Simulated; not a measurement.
The numbers below are computed, except where a source is named.
Species: At VIII. Configuration: [Xe] 4f14 5d10.

Code: a radial shooting solver on a logarithmic mesh with Libxc functionals. Model: scalar-relativistic Kohn-Sham, r2SCAN, spin-polarised, spherical densities, finite nucleus; meta-GGA in the generalised Kohn-Sham scheme; Fermi nuclear charge, rms radius 5.5391 fm.

Energy parts (eV):
total: -621821.76
kinetic: 709969.10
electron-nucleus: -1550948.66
Hartree: 230289.75
exchange-correlation: -11131.95

Orbitals (lengths in bohr, moments of r in powers of bohr):
orbital,occ.,eigenvalue (eV),<1/r>,<r>,<r^4>
1s,2,-96059.62,107.2,0.01529,2.957e-07
2s,2,-17518.33,25.23,0.06430,0.00004199
2p,6,-14914.12,21.86,0.05883,0.00003574
3s,2,-4352.456,9.353,0.1658,0.001493
3p,6,-3610.593,8.382,0.1684,0.001697
3d,10,-2885.846,7.832,0.1529,0.001307
4s,2,-1098.598,4.039,0.3631,0.03173
4p,6,-854.6093,3.616,0.3879,0.04286
4d,10,-581.2035,3.257,0.4060,0.05635
4f,14,-282.6677,2.884,0.4174,0.08049
5s,2,-274.9262,1.736,0.7895,0.6884
5p,6,-204.3859,1.502,0.8904,1.143
5d,10,-123.9579,1.210,1.079,2.645

The highest occupied level is 5d at -123.96 eV. Summed over all electrons, <r^2> = 26.62 bohr^2, which gives a Langevin (diamagnetic) susceptibility term of -21.1 x 10^-6 cm^3/mol.

Timing: the run behind this took 0.22 s on one thread (processor not recorded).
